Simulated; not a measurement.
Reactions of CH3F3Si, SMILES `C[Si](F)(F)F`.

Isolated molecules relaxed with PBE0-D4/def2-TZVP; ΔE leaves out vibrations. CCSD(T)/CBS adds triple-zeta CCSD(T) − MP2 to the extrapolated MP2 energy (def2 sets, frozen cores). This one scheme is used for every species, atoms too. Functionals use def2-TZVPP. No spin–orbit coupling; open shells (•) take unrestricted orbitals. def2 core potentials past Kr. For Br, I outer-core shells are correlated without core-valence functions, so the limit isn't a true one: a few kJ/mol of doubt a bond, and 10 to 20 or more in all where bonds break to atoms. Scalar relativity is left out up to krypton. Each species was taken in one conformer, which may not be the lowest.

```
                                                         reaction  CCSD(T)/CBS(def2) (kJ/mol)
                         `C[Si](F)(F)F` → `[CH3]`• + `F[Si](F)F`•                         448
                      `C[Si](F)(F)F` + H₂S → `F[Si](F)(F)S` + CH₄                         -42
                     `C[Si](F)(F)F` + HBr → `F[Si](F)(F)Br` + CH₄                         -72
                  `C[Si](F)(F)F` + `CCO` → `CCO[Si](C)(F)F` + H–F                          33
                     `C[Si](F)(F)F` + HCl → `C[Si](F)(F)Cl` + H–F                          53
                `C[Si](F)(F)F` → `[CH2]` (triplet) + `F[SiH](F)F`                           ?
`C[Si](F)(F)F` + `CCCCC(C)(C)C` → `CC(C)(C)C[Si](C)(F)F` + `CCCF`                           ?
                   `C[Si](F)(F)F` + H• → `[CH2][Si](F)(F)F`• + H₂                           2
                   `C[Si](F)(F)F` + `OI` → `F[Si](F)(F)I` + CH₃OH                         -98
                `C[Si](F)(F)F` + `CBOC` → `CB[Si](F)(F)F` + `COC`                           ?
```

Problem. Fill in the missing values. (Estimate.)

Solution. Computed: `C[Si](F)(F)F` → `[CH2]` (triplet) + `F[SiH](F)F`: +494.0 kJ/mol; `C[Si](F)(F)F` + `CCCCC(C)(C)C` → `CC(C)(C)C[Si](C)(F)F` + `CCCF`: +200.0 kJ/mol; `C[Si](F)(F)F` + `CBOC` → `CB[Si](F)(F)F` + `COC`: +273.3 kJ/mol.

Largest T1 diagnostic: 0.014, for `F[Si](F)F`•.

Wall-clock times of runs on species here (2 to 26 atoms): PBE0-D4/def2-TZVPP single point (26 runs), 0.05 to 13 s each on 2 to 6 threads, plus one NVIDIA H100 GPU for 3 of the runs; PBE0-D4/def2-TZVP relaxation (26 runs), 0.15 to 56 s each on 2 to 6 threads, plus one NVIDIA H100 GPU for 3 of the runs; CCSD(T)/def2-TZVPP single point (26 runs), 0.1 s to 4.5 min each on 2 to 6 threads, plus one NVIDIA H100 GPU for 3 of the runs; PBE0-D4/def2-TZVP vibrational analysis (23 runs), 0.15 s to 2.6 min each on 2 to 4 threads. They ran on various AMD EPYC, Arm Neoverse and Intel Xeon processors (where recorded). Some hosts and some GPUs were shared with other jobs. The program was a development build.
